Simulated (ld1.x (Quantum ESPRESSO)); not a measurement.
## Pseudopotential generation for fermium (Fm): RRKJ, PBE, fully relativistic.

```json
{
 "Element": "fermium",
 "Generator": "ld1.x (Quantum ESPRESSO) 7.5",
 "Type": "norm-conserving RRKJ (Kleinman–Bylander form)",
 "Functional": "PBE",
 "Relativity": "fully relativistic",
 "Frozen core": "[Xe] 4f14 5d10 5f11",
 "Valence charge": "11",
 "Reference configuration": "6s2 6p6 6d1.5 7s1.5 7p0",
 "Partial waves": "6s (bound): rc 2.20 bohr; 6d (bound): rc 2.60 bohr; 6p (bound): rc 2.32 bohr",
 "Local potential": "the p channel",
 "Core correction": "a·sin(br)/r model core, default radius (core density twice the valence density)"
}
```

Open shells are filled in proportion to 2j + 1 (rel_dist='average').

Occupied shells without a wave of their own: 7s. They enter only through the test configuration that unscreens the potential, and ld1.x also counts them in the model core charge.

Poles of the logarithmic derivatives, all-electron (AE) and pseudo (PS). s: poles at -4.6, 2.2 (AE) and -4.7, 0.7 (PS) Ry. p1/2: poles at -2.8, 3.4 (AE) and -2.0, 3.3 (PS) Ry. p3/2: poles at -1.6, 4.7 (AE) and -2.0, 3.3 (PS) Ry. d3/2: poles at 0.8 (AE) and 0.8 (PS) Ry. d5/2: poles at 1.0 (AE) and 1.0 (PS) Ry. Test radius 2.86 bohr.

- Configuration tests: 2 of 7 tests not solved or not reliable; not counted: 6s2 6p6 6d1 7s0 7p2 (solver errors, printed error -19.0 eV); 6s2 6p6 6d1 7s0 7p1 (solver errors, printed error -1061 eV)

A Bessel basis up to 400 Ry misses an occupied level by 2.63 Ry, so cutoffs and ghosts were not judged. The potential misses its own reference levels by up to 10.6 eV, so it is not fit for use. ld1.x takes every shell without a wave as core, so the model core holds the 7s electrons as well and exchange and correlation see them twice. This cancels in the reference configuration, but the file is broken for other ones, and its errors say nothing about a proper core correction.

Run time: the calculation behind this took 3.5 s of wall time on one thread (processor not recorded).
